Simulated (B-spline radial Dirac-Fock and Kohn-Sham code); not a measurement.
**Ionisation energies of lawrencium ions, computed and tabulated**

Calculated with a B-spline atomic structure program, using Dirac-Fock energy differences between relaxed states, corrected for Breit and QED terms. Each value is the difference of the configuration-average energies of two neighbouring ions in their tabulated ground configurations. The model has no electron correlation. NIST's values refer to the lowest levels; many for high charge states are themselves semi-empirical or theoretical. Where a p, d or f shell is open in either ion the computed value averages over both j values and all terms, while the table refers to the lowest levels; that difference holds spin-orbit splitting (largest in heavy or highly charged ions), term energies where several electrons share open shells, and correlation, and it can reach 10 % or more.

| ion | configuration | computed (eV) | NIST (eV) | kind | NIST − computed (eV) |
| --- | --- | --- | --- | --- | --- |
| Lr⁶⁷⁺ | [Ar] 3d10 4s2 4p6 | 5178.0 | 4990 ± 40 | theoretical | -187.99 |
| Lr⁶⁸⁺ | [Ar] 3d10 4s2 4p5 | 5267.6 | 5070 ± 50 | theoretical | -197.59 |
| Lr⁶⁹⁺ | [Ar] 3d10 4s2 4p4 | 5357.7 | 5160 ± 50 | theoretical | -197.68 |
| Lr⁷⁰⁺ | [Ar] 3d10 4s2 4p3 | 5448.3 | 5250 ± 60 | theoretical | -198.26 |
| Lr⁷¹⁺ | [Ar] 3d10 4s2 4p2 | 5539.3 | 5920 ± 60 | theoretical | +380.67 |
| Lr⁷²⁺ | [Ar] 3d10 4s2 4p1 | 5630.9 | 6030 ± 70 | theoretical | +399.11 |
| Lr⁷³⁺ | [Ar] 3d10 4s2 | 6287.2 | 6290 ± 90 | theoretical | +2.84 |
| Lr⁷⁴⁺ | [Ar] 3d10 4s1 | 6388.2 | 6390 ± 90 | theoretical | +1.84 |
| Lr⁷⁵⁺ | [Ar] 3d10 | 10050.5 | 9920 ± 100 | theoretical | -130.49 |

**Question.** Where in this range is the largest relative jump, and why?

**Answer.** From Lr⁷⁴⁺ (6388.2 eV) to Lr⁷⁵⁺ (10050.5 eV), a factor of 1.57. The configuration goes from [Ar] 3d10 4s1 to [Ar] 3d10, so the next electron comes out of a deeper subshell.
